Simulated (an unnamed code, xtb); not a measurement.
One start, two levels: [H6NSi2]− (intended: bonds 6 H–Si, 2 N–Si), all coordinates scaled by 0.88.

```xyz
9

Si     0.1008     0.9792    -0.9488
N      0.0169    -0.3867    -0.4213
Si    -0.1012    -1.0425     0.8852
H      0.4643     0.9186    -2.2104
H     -1.0125     1.6953    -0.9641
H      0.9541     1.8337    -0.4123
H      0.9235    -0.9313     1.7152
H     -0.2256    -2.3350     0.6891
H     -1.1203    -0.7312     1.6674
```
Charge -1, spin multiplicity 1.

With GFN2-xTB (xtb) the first stationary point (minimum) lies 122.7 kcal/mol below the start; the intended bonds are there; point group C2.

What does PBE0/def2-TZVPD, restricted as run in the unnamed code give from the same start?

The same connectivity: the first stationary point (minimum) lies 103.5 kcal/mol below the start; the intended bonds are there; point group Cs as detected, though the lengths and angles below fit C2v.
Bond lengths (Å): Si1–N2 1.643, Si1–H4 1.513, Si1–H5 1.521, Si1–H6 1.521, N2–Si3 1.643, Si3–H7 1.521, Si3–H8 1.513, Si3–H9 1.521; angles (°): N2–Si1–H4 113.4, N2–Si1–H5 117.3, N2–Si1–H6 117.3, H4–Si1–H5 102.4, H4–Si1–H6 102.4, H5–Si1–H6 101.9, Si1–N2–Si3 142.2, N2–Si3–H7 117.3, N2–Si3–H8 113.4, N2–Si3–H9 117.3, H7–Si3–H8 102.4, H7–Si3–H9 101.9, H8–Si3–H9 102.4.  Bonds are judged by distance (1.2 times the sum of covalent radii, 1.32 for bridging hydrogen, 1.5 where pieces are held stiffly; atoms across a flat four-ring of two O, N, S or halogen bridges, and doubly bridged s-block atoms, are not joined).
